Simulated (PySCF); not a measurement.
Predicted microwave data (PBE0/pcSseg-1 in PySCF (dipole) on a GFN2-xTB geometry, gas phase) for one isomer of C7H12FNSi:

| Property | Result |
| --- | --- |
| Rotational constants | A = 1627, B = 879.3, C = 668.8 MHz |
| Dipole components | \|μa\| = 3.09 D, \|μb\| = 3.09 D, \|μc\| = 1.72 D |
| Inertial defect | -129.84 u·Å² |
| κ | -0.56 |

Question: Which structure is it? (One computed conformer of each.)
A. `[CH3:1][C@@:2]1([F:3])[CH2:4][CH2:5][SiH2:6][C@H:7]([C:8]#[N:9])[CH2:10]1` with C1–C2–C4–C5 64°, C2–C4–C5–Si6 56°, C4–C5–Si6–C7 -44°, C5–Si6–C7–C8 166°
B. `[CH3:1][CH2:2][C@@H:3]1[CH2:4][C@@H:5]([C:6]#[N:7])[C@H:8]1[SiH2:9][F:10]` with C1–C2–C3–C4 -71°, C5–C8–Si9–F10 -175°, C2–C3–C4–C5 -129°, C3–C4–C5–C6 -107°, C4–C5–C8–Si9 -131°, C2–C3–C8–C5 129°
C. `[CH3:1][CH2:2][C@@H:3]1[CH2:4][C@H:5]([C:6]#[N:7])[C@@H:8]([F:9])[SiH2:10]1` with C1–C2–C3–C4 -64°, C2–C3–C4–C5 -164°, C3–C4–C5–C6 173°, C4–C5–C8–F9 -156°, C5–C8–Si10–C3 11°
D. `[CH3:1][CH2:2][C@@H:3]1[CH2:4][CH2:5][C@:6]([F:7])([C:8]#[N:9])[SiH2:10]1` with C1–C2–C3–C4 -177°, C2–C3–C4–C5 -167°, C3–C4–C5–C6 51°, C4–C5–C6–F7 -154°, C5–C6–Si10–C3 9°

Answer: A. It is C[C@@]1(F)CC[SiH2][C@H](C#N)C1, an asymmetric top, point group C1. The candidates at the same level (rigid rotor, commonest isotopes):

| SMILES | A (MHz) | B (MHz) | C (MHz) | μa (D) | μb (D) | μc (D) | Δ (u·Å²) | point group | rotor |
| --- | --- | --- | --- | --- | --- | --- | --- | --- | --- |
| C[C@@]1(F)CC[SiH2][C@H](C#N)C1 | 1627 | 879.3 | 668.8 | 3.09 | 3.09 | 1.72 | -129.84 | C1 | asymmetric top |
| CC[C@@H]1C[C@H](C#N)[C@@H](F)[SiH2]1 | 1557 | 786.7 | 553.0 | 4.83 | 1.70 | 0.36 | -53.04 | C1 | asymmetric top |
| CC[C@@H]1CC[C@](F)(C#N)[SiH2]1 | 1966 | 698.6 | 686.6 | 4.19 | 0.17 | 2.17 | -244.41 | C1 | near-prolate asymmetric top |
| CC[C@@H]1C[C@@H](C#N)[C@H]1[SiH2]F | 1210 | 917.5 | 570.0 | 3.29 | 0.29 | 1.85 | -81.95 | C1 | asymmetric top |

`CC[C@@H]1CC[C@](F)(C#N)[SiH2]1` has A 21 % too high; `CC[C@@H]1C[C@@H](C#N)[C@H]1[SiH2]F` has A 26 % too low; `CC[C@@H]1C[C@H](C#N)[C@@H](F)[SiH2]1` has C 17 % too low. No structure here is proved a minimum.

Cost: 4 timed runs behind this (PBE0/pcSseg-1 NMR shielding; inputs of 22 atoms) took 56 s to 2.6 min of wall time each, on one thread of Arm Neoverse V2 or Intel Xeon at 2.5 GHz (where recorded). Some hosts were shared with other jobs.
